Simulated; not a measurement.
Consider the substitution at a C–Si bond: `C#CC[SiH](F)Cl` + `C#CN` → `C#CCNC#C` + `F[SiH2]Cl`.

Gas-phase electronic energies from the program, PBE0-D4/def2-TZVP geometries. CCSD(T)/CBS adds triple-zeta CCSD(T) − MP2 to the extrapolated MP2 energy (def2 sets, frozen cores). This one scheme is used for every species. Functionals use def2-TZVPP. One conformer a species, not always the lowest.

`C#CC[SiH](F)Cl`:

Cartesian coordinates in Å:
```
C 2.341 0.393 0.059
C 1.296 -0.186 0.173
C 0.003 -0.824 0.278
Si -1.335 0.323 -0.340
F -2.708 -0.484 -0.345
Cl -1.539 1.909 0.920
H 3.276 0.894 -0.032
H -0.220 -1.103 1.314
H -0.032 -1.741 -0.321
H -1.081 0.820 -1.705
```

`C#CN`:

```xyz
6

C     1.295   -0.260    0.587
C     0.190   -0.082    0.149
N    -1.069    0.079   -0.291
H     2.274   -0.414    0.970
H    -1.426    1.020   -0.227
H    -1.265   -0.343   -1.187
```

`C#CCNC#C`:

Cartesian coordinates in Å:
```
C -1.531 -0.869 1.744
C -0.878 -0.941 0.740
C -0.049 -1.020 -0.458
N 1.104 -0.126 -0.454
C 0.876 1.183 -0.641
C 0.671 2.346 -0.867
H -2.118 -0.798 2.629
H 0.318 -2.043 -0.583
H -0.647 -0.785 -1.341
H 1.760 -0.324 0.289
H 0.494 3.376 -1.059
```

`F[SiH2]Cl`:

```xyz
5

F     0.343   -0.602   -1.434
Si   -0.017   -0.114    0.035
Cl    0.106    1.917    0.102
H     0.974   -0.683    0.968
H    -1.406   -0.517    0.329
```

| species | PBE0 energy (Eh) |
| --- | --- |
| `C#CC[SiH](F)Cl` | -965.91923 |
| `C#CN` | -132.57934 |
| `C#CCNC#C` | -247.91991 |
| `F[SiH2]Cl` | -850.54710 |

Problem. Work out ΔE.

Solution. ΔE = (-247.91991) + (-850.54710) − (-965.91923) − (-132.57934) = 0.03156 Eh = +82.9 kJ/mol. CCSD(T)/CBS gives +81.7 kJ/mol.

Largest T1 diagnostic among the species: 0.013.

The D4 term adds +3.5 kJ/mol with B3LYP and +1.9 kJ/mol with PBE0; it sums over pairs of atoms, weighted by their polarisabilities, and B3LYP, whose exchange is more repulsive, gets the larger term. In def2-TZVPP, CCSD(T) changes the Hartree–Fock value by +7.0 kJ/mol (the triples alone add +0.1 kJ/mol) and MP2 changes it by +10.0 kJ/mol.

B3LYP here is the variant with VWN-RPA as its local correlation; programs differ in this.

Wall times of runs on species here (5 to 11 atoms): PBE0-D4/def2-TZVPP single point (4 runs), 0.6 to 2.7 s each on 2 to 4 threads; PBE0-D4/def2-TZVP relaxation (4 runs), 4.1 to 25 s each on 2 to 4 threads; PBE0-D4/def2-TZVP vibrational analysis (2 runs), 15 to 21 s each on 2 threads; CCSD(T)/def2-TZVPP single point (4 runs), 3.3 s to 2.9 min each on 2 to 4 threads. They ran on various AMD EPYC and Arm Neoverse processors (where recorded). Some hosts were shared, and the program was a development build.
